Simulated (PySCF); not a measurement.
Which level of theory gave which numbers?

C₃H₇FOSi.
Atom-mapped SMILES: `[O:1]=[C:2]([SiH3:3])[CH2:4][CH2:5][F:6]` (hydrogens: H7, H8, H9 on Si3; H10, H11 on C4; H12, H13 on C5)

The closed-shell ground state was solved 3 times with PySCF (density fitting, gas phase), always with PBE0, in these basis sets: STO-3G, aug-cc-pVDZ and pcSseg-0. One conformer (not necessarily the lowest) at the PBE0-D3(BJ)/def2-SVP geometry, without solvent, vibrations or thermal averaging.

```csv
row,total energy (Eh),HOMO (eV),LUMO (eV),dipole (D)
P,-582.6562,-7.00,-1.48,2.40
Q,-581.5782,-7.05,-1.37,2.49
R,-575.3927,-3.63,2.61,1.29
```

Question: Which basis belongs to which row?

Answer: P = aug-cc-pVDZ, Q = pcSseg-0, R = STO-3G. From the lowest total energy up: aug-cc-pVDZ (205 functions) 0 eV; pcSseg-0 (72 functions) +29.33 eV; STO-3G (41 functions) +197.65 eV.

Conformer computed: `[O:1]=[C:2]([SiH3:3])[CH2:4][CH2:5][F:6]`: O1–C2–C4–C5 112°, C2–C4–C5–F6 60°.

Wall-clock times with 13 atoms in the input: PBE0/STO-3G NMR shielding, 3.6 s; PBE0/pcSseg-0 NMR shielding, 6.2 s; PBE0/aug-cc-pVDZ NMR shielding, 29 s. They ran on one thread of Arm Neoverse V1. Each time covers all that its run computed. The hosts were shared, so the times are rough.
